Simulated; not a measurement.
Calculated with an electronic-structure code (gas phase, PBE0-D4/def2-TZVP geometries, no zero-point term in ΔE). CCSD(T)/CBS adds triple-zeta CCSD(T) − MP2 to the extrapolated MP2 energy (def2 sets, frozen cores). This one scheme is used for every species. Functionals use def2-TZVPP. HSE06 is defined as in plane-wave codes. Scalar relativity is left out up to krypton. One conformer a species, not always the lowest.

Consider the ligand exchange at a Zn–S bond: `[SH][Zn][Cl]` + CH₃SH → `C[S][Zn][Cl]` + H₂S.

`[SH][Zn][Cl]`:

Cartesian coordinates in Å:
```
S -1.542 0.234 -0.435
Zn 0.560 0.340 0.016
Cl 2.607 0.471 0.447
H -1.625 -1.045 -0.028
```

CH₃SH:

```xyz
6

C     0.476   -0.063   -0.103
S    -1.019    0.900    0.214
H     0.750   -0.672    0.758
H     1.271    0.661   -0.283
H     0.369   -0.687   -0.989
H    -1.847   -0.139    0.404
```

`C[S][Zn][Cl]`:

```xyz
7

C    -0.235   -0.087    1.175
S    -0.425   -1.248   -0.221
Zn    0.294   -0.082   -1.879
Cl    0.992    1.042   -3.508
H     0.806    0.192    1.330
H    -0.586   -0.622    2.057
H    -0.846    0.805    1.045
```

H₂S:

```xyz
3

S    -0.271    0.097    0.548
H    -0.456    0.599   -0.682
H     0.727   -0.696    0.133
```

```csv
level,ΔE (kJ/mol),difference from CCSD(T)/CBS
PBE-D4,9.4,-1.9
BLYP-D4,7.7,-3.6
PBE0-D4,11.5,0.2
HSE06-D4,11.5,0.2
PBE0,13.0,1.7
HF/def2-SVP,13.2,1.9
CCSD/def2-SVP,9.4,-1.9
CCSD(T)/def2-SVP,8.6,-2.7
SCS-MP2/def2-TZVPP,11.8,0.5
SCS-MP2/def2-QZVPP,11.6,0.3
CCSD(T)/CBS,11.3,0
```

Largest T1 diagnostic among the species: 0.014.

In def2-TZVPP, CCSD(T) changes the Hartree–Fock value by −5.2 kJ/mol (the triples alone add −1.1 kJ/mol) and MP2 changes it by −5.9 kJ/mol. From BLYP to BHLYP (50 % exact exchange), in def2-TZVPP and without D4, ΔE moves by +3.7 kJ/mol.

CCSD(T)/CBS has its own doubt, a few kJ/mol, so smaller differences from it don't rank the levels.

Wall-clock times of runs on species here (3 to 7 atoms): CCSD(T)/def2-SVP single point (2 runs), 0.15 to 0.2 s each; BLYP-D4/def2-TZVPP single point (4 runs), 0.2 to 1.2 s each; PBE0-D4/def2-TZVPP single point (4 runs), 0.25 to 2 s each; CCSD(T)/def2-TZVPP single point (2 runs), 0.3 to 1.4 s each; CCSD(T)/def2-QZVPP single point (2 runs), 8 to 14 s each; PBE0-D4/def2-TZVP vibrational analysis (4 runs), 2.9 to 54 s each. They ran on 2 to 4 threads of Arm Neoverse V2 or Intel Xeon 6975P-C (where recorded). Some hosts were shared, so the times are rough. The program was a development build.
